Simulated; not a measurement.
Ds, configuration [Rn] 5f14 6d9 7s1 (a chosen configuration; the ground configuration is not known). Method: scalar-relativistic Kohn-Sham, exchange-only PBE, spin-polarised, spherical densities, point nucleus; open shells are filled with parallel spins first (spin-orbit coupling, left out, can overturn this in heavy ions); computed with a radial shooting solver on a logarithmic mesh with Libxc functionals.

Local quantities along the radius. ELF = 1/(1 + alpha^2) is the electron localisation function; alpha = (tau - tau_W)/tau_unif compares the Pauli kinetic energy density with that of the uniform gas (summed over spins). tau is taken from the large components.

r (bohr)     ELF     alpha
0.0004582  1.000  0.009802
0.000626   1.000   0.01207
0.0008552  1.000   0.01526
0.001178   1.000   0.02013
0.001609   0.999   0.02765
0.002198   0.998   0.04043
0.003003   0.996   0.06409
0.004135   0.987    0.1144
0.005649   0.951    0.2272
0.007718   0.801    0.4991
0.01054    0.478     1.045
0.01452    0.333     1.415
0.01984    0.514    0.9715
0.0271     0.735    0.6007
0.03702    0.698    0.6585
0.05099    0.392     1.246
0.06965    0.456     1.091
0.09516    0.695    0.6623
0.13       0.459     1.086
0.179      0.443     1.122
0.2446     0.705    0.6476
0.3341     0.381     1.276
0.4565     0.485     1.030
0.6236     0.624    0.7770
0.8588     0.446     1.114
1.173      0.516    0.9685
1.603      0.507    0.9851
2.19       0.411     1.197
3.016      0.291     1.562
4.12       0.108     2.871
5.628      0.014     8.469
7.689      0.001     44.24

On this mesh the ELF has minima near r = 0.015, 0.059, 0.15, 0.39, 0.86 bohr, which separate the shells, and maxima near 0.032 (0.75), 0.095 (0.70), 0.24 (0.70), 0.54 (0.64), 1.4 (0.54).

Time and hardware: the calculation behind this took 0.53 s (wall time) on one thread (processor not recorded).
